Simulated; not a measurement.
Program: an electronic-structure code. Geometries: PBE0-D4/def2-TZVP. ΔE: electronic, gas phase. CCSD(T)/CBS adds triple-zeta CCSD(T) − MP2 to the extrapolated MP2 energy (def2 sets, frozen cores). Functionals use def2-TZVPP. B3LYP here is the variant with VWN-RPA as its local correlation; programs differ in this. For Se outer-core shells are correlated without core-valence functions, which leaves a few kJ/mol of doubt a bond. Scalar relativity is left out up to krypton. One conformer a species, not always the lowest.

Consider the formal exchange of groups at the Se–C bond: `CC(O)[SeH]` + `CO[SiH2]F` → `F[SiH2]OC[SeH]` + `CCO`.

(1) Is it downhill or uphill in electronic energy at CCSD(T)/CBS, and by how much? (Best estimate.)

(2) What do these levels give: r2SCAN-D4, B2PLYP, r2SCAN, B3LYP, CCSD/def2-TZVPP, HF/CBS(def2)? (Best estimate.)

Largest T1 diagnostic among the species: 0.011.

## Answers

(1) Computed: Nearly level: ΔE = -0.6 kcal/mol.

(2) The calculation gave: r2SCAN-D4 -1.4, B2PLYP -0.9, r2SCAN -1.4, B3LYP -1.3, CCSD/def2-TZVPP -0.7, HF/CBS(def2) -0.9 kcal/mol.

Wall times of runs on species here (9 to 10 atoms): PBE0-D4/def2-TZVPP single point (4 runs), 2.2 to 3.4 s each; PBE0-D4/def2-TZVP vibrational analysis (3 runs), 63 s to 2.2 min each. They ran on 2 to 4 threads of Arm Neoverse V2 or Intel Xeon Platinum 8488C (where recorded). Some hosts were shared with other jobs. The program was a development build.
